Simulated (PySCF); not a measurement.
CH5GaO, singlet, geometry from GFN2-xTB (such geometries of metal compounds can be far from the true shape); B3LYP/6-31G, COSMO(tetrahydrofuran) (PySCF).

Input for PySCF:
```python
from pyscf import gto, scf, dft, solvent

mol = gto.M(
    atom='''
Ga   -0.290153   -0.177846   -0.109741
H    -1.553897   -0.973149   -0.579071
C     0.310648    1.707726   -0.515701
H     1.297377    1.666683   -0.980659
H     0.406233    2.253248    0.424923
H    -0.371984    2.245519   -1.172920
O     0.791284   -1.015016    0.925255
H     1.022859   -1.805304    1.401871
''',
    basis='6-31g',
    charge=0,
    spin=0,
    verbose=4,
)

mf = dft.RKS(mol)
mf.xc = 'b3lyp'
mf = mf.PCM()
mf.with_solvent.method = 'COSMO'
mf.with_solvent.eps = 7.4257
mf.kernel()
```

The log (banner, timings and long lists left out):

```
PySCF version 2.14.0

[INPUT] verbose = 4
[INPUT] num. atoms = 8
[INPUT] num. electrons = 50
[INPUT] charge = 0
[INPUT] spin (= nelec alpha-beta = 2S) = 0
[INPUT] symmetry False subgroup None
[INPUT] Mole.unit = angstrom
[INPUT] Symbol           X                Y                Z      unit          X                Y                Z       unit  Magmom
[INPUT]  1 Ga    -0.290153000000  -0.177846000000  -0.109741000000 AA   -0.548309704221  -0.336080232349  -0.207380434636 Bohr   0.0
[INPUT]  2 H     -1.553897000000  -0.973149000000  -0.579071000000 AA   -2.936439755783  -1.838985088394  -1.094285596678 Bohr   0.0
[INPUT]  3 C      0.310648000000   1.707726000000  -0.515701000000 AA    0.587039641144   3.227134435799  -0.974533652164 Bohr   0.0
[INPUT]  4 H      1.297377000000   1.666683000000  -0.980659000000 AA    2.451687210310   3.149574406468  -1.853176931590 Bohr   0.0
[INPUT]  5 H      0.406233000000   2.253248000000   0.424923000000 AA    0.767669112760   4.258021610724   0.802988094029 Bohr   0.0
[INPUT]  6 H     -0.371984000000   2.245519000000  -1.172920000000 AA   -0.702947882720   4.243415917507  -2.216497566025 Bohr   0.0
[INPUT]  7 O      0.791284000000  -1.015016000000   0.925255000000 AA    1.495310046750  -1.918102252052   1.748478545384 Bohr   0.0
[INPUT]  8 H      1.022859000000  -1.805304000000   1.401871000000 AA    1.932923374046  -3.411530131582   2.649152251970 Bohr   0.0

nuclear repulsion = 190.989657136731
number of shells = 31
number of NR pGTOs = 154
number of NR cGTOs = 55
basis = 6-31g
ecp = {}

******** <class 'pyscf.solvent._attach_solvent.PCMRKS'> ********
method = PCMRKS
initial guess = minao
damping factor = 0
level_shift factor = 0
DIIS = <class 'pyscf.scf.diis.CDIIS'>
diis_start_cycle = 1
diis_space = 8
diis_damp = 0
SCF conv_tol = 1e-09
SCF conv_tol_grad = None
SCF max_cycles = 50
direct_scf = True
direct_scf_tol = 1e-13
XC library pyscf.dft.libxc version 7.1.2
    S. Lehtola, C. Steigemann, M. J. T. Oliveira, and M. A. L. Marques,  SoftwareX 7, 1–5 (2018)
XC functionals = b3lyp
    P. J. Stephens, F. J. Devlin, C. F. Chabalowski, and M. J. Frisch,  J. Phys. Chem. 98, 11623 (1994)
radial grids:
    Treutler-Ahlrichs [JCP 102, 346 (1995); DOI:10.1063/1.469408] (M4) radial grids

becke partition: Becke, JCP 88, 2547 (1988); DOI:10.1063/1.454033
pruning grids: <function nwchem_prune>
grids dens level: 3
symmetrized grids: False
atomic radii adjust function: <function treutler_atomic_radii_adjust>
small_rho_cutoff = 0
******** <class 'pyscf.solvent.pcm.PCM'> (In testing) ********

WARN: PCM is an experimental feature. It is still in testing.
Features and APIs may be changed in the future.

lebedev_order = 29 (302 grids per sphere)
eps = 7.4257
frozen = False
Set gradient conv threshold to 3.16228e-05
Initial guess from minao.
tot grids = 98144
PCM E_diel = -0.000693279911091456
Solvent Energy = -0.000693279911091456
init E= -2040.39964480005
  HOMO = -0.308605361405711  LUMO = -0.0508537581821877  gap/eV = 7.01378
PCM E_diel = -0.0113243962461231
Solvent Energy = -0.0113243962461231
cycle= 1 E= -2040.73844423801  delta_E= -0.339  |g|= 0.883  |ddm|=  2.5
  HOMO = -0.0967408476833835  LUMO = 0.0295347171396694  gap/eV = 3.43613
PCM E_diel = -0.0221303866950478
Solvent Energy = -0.0221303866950478
cycle= 2 E= -2040.18127592503  delta_E= 0.557  |g|=  1.8  |ddm|= 2.08
  HOMO = -0.254277044358586  LUMO = -0.0216469625172304  gap/eV = 6.33019
PCM E_diel = -0.00747600461319411
Solvent Energy = -0.00747600461319411
cycle= 3 E= -2040.88795696383  delta_E= -0.707  |g|= 0.189  |ddm|= 1.59
  HOMO = -0.267029531842121  LUMO = -0.019690101264918  gap/eV = 6.73045
PCM E_diel = -0.00689489078254452
Solvent Energy = -0.00689489078254452
cycle= 4 E= -2040.89470312645  delta_E= -0.00675  |g|= 0.0961  |ddm|= 0.245
  HOMO = -0.263015128661404  LUMO = -0.0184428290700693  gap/eV = 6.65515
PCM E_diel = -0.00683687449262711
Solvent Energy = -0.00683687449262711
cycle= 5 E= -2040.8971643184  delta_E= -0.00246  |g|= 0.00551  |ddm|= 0.0891
  HOMO = -0.26232447635078  LUMO = -0.0178516395215356  gap/eV = 6.65244
PCM E_diel = -0.00683426153106107
Solvent Energy = -0.00683426153106107
cycle= 6 E= -2040.89717044842  delta_E= -6.13e-06  |g|= 0.00281  |ddm|= 0.00703
  HOMO = -0.262423834377529  LUMO = -0.0178769041805489  gap/eV = 6.65446
PCM E_diel = -0.00683734957836679
Solvent Energy = -0.00683734957836679
cycle= 7 E= -2040.89717117964  delta_E= -7.31e-07  |g|= 0.000318  |ddm|= 0.0013
  HOMO = -0.262470724175705  LUMO = -0.0178960957902796  gap/eV = 6.65521
PCM E_diel = -0.00683878314880551
Solvent Energy = -0.00683878314880551
cycle= 8 E= -2040.8971712078  delta_E= -2.82e-08  |g|= 3.69e-05  |ddm|= 0.000451
  HOMO = -0.26246981122832  LUMO = -0.0178966694401312  gap/eV = 6.65517
PCM E_diel = -0.00683872859195326
Solvent Energy = -0.00683872859195326
cycle= 9 E= -2040.89717120828  delta_E= -4.85e-10  |g|= 7.84e-06  |ddm|= 6e-05
  HOMO = -0.262468088585482  LUMO = -0.0178952497884963  gap/eV = 6.65517
PCM E_diel = -0.00683868929473582
Solvent Energy = -0.00683868929473582
Extra cycle  E= -2040.89717120827  delta_E= 1.5e-11  |g|= 1.22e-05  |ddm|= 1.82e-05
converged SCF energy = -2040.89717120827
```
